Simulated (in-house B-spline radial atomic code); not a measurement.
Atomic self-consistent-field run: the protactinium ion Pa⁺. Level of theory: Dirac-Kohn-Sham AM05, spherical fractional occupations, Fermi nucleus of rms radius 5.69952 fm; calculated with a B-spline radial code for spherical atoms.

Command:
```bash
python run_scf.py task.json out
```
Settings (nuclear radius in fm, mass in u):
```
Z                91
configuration    [Rn] 5f2 7s2
hamiltonian      dirac
method           am05
spin_polarised   False
nucleus          fermi
rms_radius       5.69952
atomic_mass      231.03588
speed_of_light   137.035999084
```

Output (hartree, bohr):
```
 radial grid: 80 intervals, B-splines of order 8, outer radius 60 bohr

 iter        energy (Eh)    residual
    1      -27268.109665    1.47e+00
    2      -27271.373382    2.13e-01
    3      -27272.948279    5.82e-02
    4      -27273.075905    2.09e-02
    5      -27273.085073    8.72e-03
    6      -27273.087690    2.16e-03
    7      -27273.087819    8.10e-04
    8      -27273.087845    1.64e-04
    9      -27273.087846    1.24e-05
   10      -27273.087846    5.69e-07

 total energy                    -27273.08785
 kinetic                           33154.9712
 electron-nucleus                 -70151.3356
 Hartree                           10178.7241
 exchange-correlation               -455.4475

 first-order corrections (not in the total)
   Gaunt                            40.3927
   retardation                      -4.2662
   frequency dependence             -0.9394
   self-energy                      32.3197
   Uehling                          -7.9294
   Wichmann-Kroll                    0.4167
   recoil                            0.0370

 orbital      occ     eigenvalue          <r>       <r^2>       <1/r>       r_max    small
 1s1/2      2.000     -4136.4370    0.0138893 0.000270561     120.021    0.008296  1.24e-01
 2s1/2      2.000      -769.6670    0.0575327  0.00399192     30.2821     0.04941  2.92e-02
 2p1/2      2.000      -742.7540    0.0466228  0.00275339      30.267     0.03533  2.93e-02
 2p3/2      4.000      -609.6964    0.0567081  0.00391939     22.4953     0.04414  2.49e-02
 3s1/2      2.000      -193.7195     0.149741   0.0258172     11.0336      0.1394  9.99e-03
 3p1/2      2.000      -181.3085      0.14067   0.0231932     10.9521       0.129  9.96e-03
 3p3/2      4.000      -150.7471      0.15885   0.0293355     8.89847      0.1466  8.66e-03
 3d3/2      4.000      -130.6962     0.137038   0.0220387     8.80441      0.1127  8.55e-03
 3d5/2      6.000      -124.4523     0.142423   0.0236764     8.38489      0.1174  8.23e-03
 4s1/2      2.000       -49.1404     0.326003    0.120133     4.72951      0.3104  3.61e-03
 4p1/2      2.000       -43.5394     0.324354    0.119888     4.62384      0.3063  3.51e-03
 4p3/2      4.000       -35.6089     0.360771    0.147864     3.91393      0.3406  3.01e-03
 4d3/2      4.000       -26.5771     0.358005    0.147763     3.73446      0.3285  2.80e-03
 4d5/2      6.000       -25.1131     0.368996    0.156733     3.58672      0.3384  2.68e-03
 5s1/2      2.000       -11.0256     0.682857    0.521482     2.09078      0.6474  1.15e-03
 5p1/2      2.000        -8.8638     0.711366    0.568476     1.97993      0.6668  1.05e-03
 5p3/2      4.000        -7.0095      0.79109    0.702616     1.71749      0.7391  8.83e-04
 4f5/2      6.000       -13.2429     0.359685    0.151847     3.31544      0.2884  2.34e-03
 4f7/2      8.000       -12.8654     0.365156    0.156355     3.26001      0.2928  2.29e-03
 5d3/2      4.000        -3.8329     0.891616    0.903489     1.49222      0.8028  6.93e-04
 5d5/2      6.000        -3.5596     0.920308    0.962606     1.43716      0.8269  6.56e-04
 6s1/2      2.000        -1.9371       1.5096     2.54433    0.880855       1.386  2.77e-04
 6p1/2      2.000        -1.3155      1.68712     3.19652    0.779856       1.514  2.22e-04
 6p3/2      4.000        -1.0094      1.91724     4.13274    0.672937       1.706  1.73e-04
 5f5/2      0.857        -0.3617      1.53154      2.9212    0.879619       1.103  2.68e-04
 5f7/2      1.143        -0.3351      1.57891     3.11955    0.855172       1.125  2.55e-04
 7s1/2      2.000        -0.3564      3.75411     15.7272    0.335429       3.369  4.56e-05
```

Time taken, with all properties: 3.5 s on 1 thread of Arm Neoverse V1, with other jobs on the host.

For the Dirac Hamiltonian the kinetic term is c α·p + (β - 1)c².
